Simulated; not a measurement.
Born–Oppenheimer molecular dynamics of Cl2FGeH (5 atoms, charge 0, multiplicity 1). It starts from a relaxed structure.

Computed with RKS PBE/def2-SVP.

```yaml
ensemble: NVE (velocity Verlet)
time_step: 1 fs
steps_asked: 250
starting_velocities_drawn_for: 1000 K
seed: 831149
```

First frame:

```xyz
5
Properties=species:S:1:pos:R:3
Ge -0.004 -0.007 -0.057
F 0.016 0.027 1.688
Cl 2.044 0.023 -0.712
Cl -1.001 1.781 -0.713
H -0.737 -1.278 -0.521
```

Task: What does the run give?

Result: The run went to its last step.

```yaml
steps_done: 250
time_covered: 250 fs
mean_temperature_over_the_second_half: 500 K
spread_of_the_potential_energy_over_the_second_half: 14.9 meV per atom
mean_potential_energy_of_the_second_half_above_the_start: 39.0 meV per atom
```

The conserved energy stayed within 0.39 meV per atom of its start (net change 0.038 meV per atom), so the integration is sound. Over the second half the temperature averaged 0.50 of the 1000 K drawn at the start: a run that starts near a minimum puts about half its kinetic energy into the potential. A run of 0.25 ps of so small a system gives no equilibrium averages.

Task: What happens to the structure?

Result: The same pairs are bonded in the first frame and the last. Pairs count as bonded within 1.25 times the sum of covalent radii (0.12 Å more for H–H). This is one draw of velocities; another would differ in detail.

Task: How do temperature and energy run in time?

Result: 
```csv
time (fs),T (K),potential energy less start (eV),conserved less start (meV/atom)
0,1000,0.000,0.00
12,512,0.191,0.33
24,543,0.178,0.11
36,101,0.350,0.29
48,398,0.234,0.09
60,374,0.244,0.25
72,848,0.060,0.20
84,731,0.105,0.13
96,659,0.134,0.24
108,322,0.264,0.14
120,277,0.282,0.28
132,194,0.313,0.10
144,497,0.197,0.31
156,638,0.141,0.07
168,718,0.111,0.30
180,647,0.138,0.12
192,502,0.194,0.27
204,269,0.284,0.08
216,296,0.274,0.26
228,480,0.203,0.23
240,719,0.110,0.11
```

Time of the run: 4.6 min on 2 threads of Arm Neoverse V1 (shared host), peak memory 0.12 GiB.
